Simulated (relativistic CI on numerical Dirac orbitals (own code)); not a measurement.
**Electric-dipole lines of Cn³⁶⁺**

Method of calculation: Dirac-Coulomb-Breit CI, separate exchange-only KLI orbitals for each configuration, model QED (radiative potential, 1s self-energy scaled to tabulated hydrogen-like ionisation energies up to Z = 110 and extrapolated), unscaled Slater integrals (own radial code, finite nucleus).

CI space (outside the closed core [Kr] 4d10 4f14): 5s2 5p6 5d8, 5s2 5p6 5d7 5f, 5s2 5p5 5d9, 5s2 5p6 5d7 6s, 5s2 5p6 5d7 5g, 5s2 5p5 5d8 5f, 5s 5p6 5d9, 5s2 5p6 5d6 5f 6s, 5s2 5p6 5d7 6p, 5s2 5p5 5d8 5g, 5s 5p6 5d8 5f, 5s2 5p6 5d6 6s 6p, 5s2 5p6 5d7 6d, 5s2 5p5 5d8 6s, 5s2 5p6 5d6 5g 6p, 5s2 5p6 5d7 7p, 5s2 5p6 5d6 6s2, 5s2 5p6 5d5 5f 6s2, 5s2 5p6 5d5 5g 6s2, 5s2 5p5 5d6 5f 6s2, 5p6 5d10, 5p5 5d10 5f, 5p6 5d9 6s, 5p5 5d10 6s, 5p5 5d9 5f 6s. Double excitations out of closed p, d and f shells are left out; levels of such configurations are missing from the list, as are those of other unlisted configurations, and high levels can miss mixing partners. These lack a partner that the ground configuration has and come out too high: 5s2 5p5 5d8 5g.

```csv
λ vac (nm),Lower,Upper,A (s⁻¹),E lower (cm⁻¹),E upper (cm⁻¹)
3.5675,5s2 5p6 5d8 3F_4 [1],5s2 5p6 5d7 6p 3G°_5 [275],2.99e+12,0,2803101
4.4334,5s2 5p6 5d8 3F_3 [4],5s2 5p6 5d7 5f 3G°_3 [240],2.76e+12,298412,2554014
4.4341,5s2 5p6 5d8 3F_3 [4],5s2 5p6 5d7 5f 1G°_4 [239],3.21e+12,298412,2553641
4.4524,5s2 5p6 5d8 1D_2 [2],5s2 5p6 5d7 5f 1D°_2 [161],9.54e+12,23447,2269437
4.4550,5s2 5p6 5d8 3F_4 [1],5s2 5p6 5d7 5f 3G°_5 [155],9.87e+12,0,2244645
4.4551,5s2 5p6 5d8 1G_4 [7],5s2 5p6 5d7 5f 1H°_5 [244],1.06e+13,337183,2581809
4.4562,5s2 5p6 5d8 1D_2 [2],5s2 5p6 5d7 5f 1F°_3 [160],9.13e+12,23447,2267517
4.4584,5s2 5p6 5d8 3F_4 [1],5s2 5p6 5d7 5f 3D°_3 [154],8.09e+12,0,2242934
4.4598,5s2 5p6 5d8 3P_2 [5],5s2 5p6 5d7 5f 3D°_2 [241],5.58e+12,323245,2565521
4.4643,5s2 5p6 5d8 1S_0 [3],5s2 5p6 5d7 5f 1P°_1 [172],9.39e+12,83395,2323396
4.4679,5s2 5p6 5d8 3F_4 [1],5s2 5p6 5d7 5f 3F°_4 [153],9.30e+12,0,2238208
4.4717,5s2 5p6 5d8 1D_2 [2],5s2 5p6 5d7 5f 1P°_1 [157],9.00e+12,23447,2259734
4.4828,5s2 5p6 5d8 3P_2 [5],5s2 5p6 5d7 5f 3G°_3 [240],7.17e+12,323245,2554014
4.4842,5s2 5p6 5d8 3F_3 [4],5s2 5p6 5d7 5f 3F°_3 [237],3.37e+12,298412,2528469
4.4989,5s2 5p6 5d8 3F_3 [4],5s2 5p6 5d7 5f 3G°_4 [236],6.77e+12,298412,2521178
4.4997,5s2 5p6 5d8 3F_2 [8],5s2 5p6 5d7 5f 3G°_3 [280],1.01e+13,617226,2839577
4.5029,5s2 5p6 5d8 3F_3 [4],5s2 5p6 5d7 5f 3D°_2 [235],4.49e+12,298412,2519209
4.5117,5s2 5p6 5d8 1G_4 [7],5s2 5p6 5d7 5f 1G°_4 [239],6.31e+12,337183,2553641
4.5635,5s2 5p6 5d8 1G_4 [7],5s2 5p6 5d7 5f 3F°_3 [237],3.58e+12,337183,2528469
4.7502,5s2 5p6 5d8 3F_2 [8],5s2 5p6 5d7 5f 3F°_2 [261],5.56e+12,617226,2722388
```

Terms are leading LS components. Brackets give the number of a level in order of energy, since labels repeat. The list gives strong lines, with weight on those to low levels, without lines whose two gauges differ by over a factor of 2.5, among the lowest 400 of 8654 levels, so that lines to higher ones, which can be the strongest, are missing. Levels whose partners in the same complex of configurations lie outside the list can be far off, and so can their lines. Rates are taken at the computed energies, electric ones in the length gauge.

At this charge energies of transitions that change n are usually good to better than 1 %, and those within a shell (Δn = 0) to a few per cent. Terms inside the open d or f shell come out 10 to 20 % too wide with unscaled integrals.

LS names give the leading component of a level, which can be under half, so a name can repeat, a term be missing and a line seem to break the LS rules.

Timing: the calculation behind this took 10 s (wall time) on one thread of Intel Xeon 6975P-C (Granite Rapids). The host was shared with other jobs, which can slow a run.
